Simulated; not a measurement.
Breaking the Al1–H2 bond in AlH6N (SMILES N.[AlH3]) (multiplicity 1 held, fragments rigid). Energies count from the point at 1.597 Å.
Geometry at that point (charge 0, multiplicity 1):
```xyz
8

Al    -0.6463    -0.1085     0.4767
H      0.0671    -0.8154     1.7178
H     -1.0928     1.4142     0.6527
H     -1.5252    -1.0271    -0.4891
N      1.0080     0.1692    -0.7435
H      0.7469     0.6228    -1.6143
H      1.4448    -0.7187    -0.9734
H      1.7049     0.7502    -0.2863
```

Unrestricted levels (U-) break spin symmetry where that is lower. Active spaces are followed from a long bond inwards. Curves can end on different states.

Frozen-core correlation.

Programs: an electronic-structure code (Gaussian orbitals).

Question: What energy at R = 5.109 Å does FIC-MRCISD+Q on CASSCF(2,2)/cc-pV(D+d)Z give?

Answer: 87.9 kcal/mol

Question: Predict the energy at R = 5.109 Å from U-MP2/cc-pV(D+d)Z.

Answer: 84.6 kcal/mol

Doubts at one or more of the structures used: a spin-contaminated determinant (U-MP2/cc-pV(D+d)Z).

The program is an electronic-structure code.
